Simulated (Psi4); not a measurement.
Input for Psi4:
```
memory 2 GB

molecule mol {
0 1
  C     2.475116   -0.101277    1.116963
  C     1.611424   -0.550793    0.422697
  C     0.540304   -1.065913   -0.411818
  C    -0.742852   -0.341630   -0.122043
  C    -1.804887   -0.868487    0.458881
  Cl   -0.731508    1.326190   -0.602470
  H     3.243176    0.280304    1.720555
  H     0.815126   -0.926159   -1.461742
  H     0.409348   -2.133114   -0.217367
  H    -2.695350   -0.297121    0.649657
  H    -1.811289   -1.900544    0.762812
}

set basis def2-sv(p)
set reference rks

energy('cam-b3lyp')
print_variables()
```

Q: What does this run give for the nuclear repulsion energy, number of basis functions, dipole moment, total energy?

A: 
The nuclear repulsion energy comes out as 247.5448 Eh, the number of basis functions is 98 and the dipole moment is 1.38 D. The total energy comes out as -653.2364 Eh.
